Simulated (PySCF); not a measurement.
Computed XPS line lists of a few unrelated compounds.

Computed, not measured: delta-SCF UKS SCAN, pcX-2 on the ionised atom, pcseg-1 elsewhere, spin-free X2C (PySCF 2.14.0). Geometries: PBE0-D3(BJ)/def2-SVP; isolated species, one conformer each.

Line lists (1s up to Mg, 2p3/2 beyond, nothing for Ge; areas count atoms within a level, one atom standing for each set equivalent by bonding):
1. C 1s: 290.74 (area 1), 290.80 (area 1), 291.24 (area 1), 292.21 (area 1), 294.46 (area 1) eV; O 1s: 537.53 (area 1), 539.18 (area 1) eV
2. B 1s: 195.29 eV; C 1s: 290.10 eV; N 1s: 404.44 eV
3. B 1s: 193.93 eV; C 1s: 292.66 (area 2), 292.83 (area 1), 292.96 (area 1), 294.20 (area 1) eV; N 1s: 406.46 (area 1), 406.67 (area 1) eV; O 1s: 537.39 eV

Structures:
A. `CCCOC(C)=O`
B. `[BH3-][N+]#CCC(=O)N(C)C`
C. `B[NH][GeH2][CH2][GeH3]`

Q: Match each list to its structure.

A: 
- 1 = A: no other candidate has this set of levels. C 1s: 290.74 chain CH2 carbon, 290.80 methyl carbon, 291.24 methyl carbon next to a carbonyl, 292.21 sp3 carbon bound to oxygen, 294.46 ester carbonyl carbon; O 1s: 537.53 ester carbonyl oxygen, 539.18 ester single-bonded oxygen.
- 2 = C: no other candidate has this set of levels. B 1s: 195.29 three-coordinate boron; C 1s: 290.10 sp3 carbon bound to germanium; N 1s: 404.44 boron-bound nitrogen.
- 3 = B: no other candidate has this set of levels. B 1s: 193.93 four-coordinate boron; C 1s: 292.66 N-methyl carbon (×2), 292.83 triply bonded carbon, 292.96 sp3 carbon next to a carbonyl, 294.20 amide carbonyl carbon; N 1s: 406.46 amide nitrogen, 406.67 nitrogen bonded to B and C; O 1s: 537.39 amide oxygen.

1 of these hole states is spin-contaminated (⟨S²⟩ 0.91, against 0.75; counted from 0.85) and less certain.

Time and hardware: 3 timed runs behind this (inputs of 15 to 20 atoms) needed 44 s to 2.5 min of wall time each, on one thread of Intel Xeon Platinum 8581C (where recorded). Some hosts were shared with other jobs, which can slow a run.
